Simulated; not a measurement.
The numbers below are computed, except where a source is named.
B, configuration 2s2 2p1 3d2 (not the ground configuration).

Level of theory: scalar-relativistic Kohn-Sham, LDA (Slater exchange, Perdew-Zunger correlation), spin-polarised, spherical densities, finite nucleus; open shells are filled with parallel spins first; Fermi nuclear charge, rms radius 2.406 fm (a radial shooting solver on a logarithmic mesh with Libxc functionals).

Energy parts (eV):
part                    energy
total                 -208.828
kinetic                206.097
electron-nucleus      -504.991
Hartree                129.857
exchange-correlation   -39.791

Orbitals (lengths in bohr, moments of r in powers of bohr; <r^-3> diverges for s and p1/2):
| orbital | occ. | eigenvalue (eV) | <r^-3> | <r^2> | <r^4> |
|---|---|---|---|---|---|
| 2s up | 1 | -31.4857 | - | 2.164 | 8.255 |
| 2s down | 1 | -29.3430 | - | 2.239 | 8.836 |
| 2p up | 1 | -27.9338 | 3.884 | 1.669 | 5.744 |
| 2p down | 0 | -24.8094 | 3.527 | 1.810 | 6.752 |
| 3d up | 2 | -1.2679 | 0.02732 | 38.79 | 2835 |
| 3d down | 0 | -0.3435 | 0.01471 | 79.26 | 13350 |

The highest occupied level is 3d up at -1.268 eV. The configuration is held as typed, so some empty levels lie below it. Summed over all electrons, <r^2> = 83.66 bohr^2, which gives a Langevin (diamagnetic) susceptibility term of -66.3 x 10^-6 cm^3/mol. The density falls to 0.001 e/bohr^3 at r = 5.13 bohr. The electron density at the nucleus is 7.539 e/bohr^3 (large components only). Spin moment in Bohr magnetons: 3. The spin density at the nucleus is 0.2086 e/bohr^3 (2s 0.2086).

Cost: the run behind this took 0.04 s of wall time on one thread (processor not recorded).
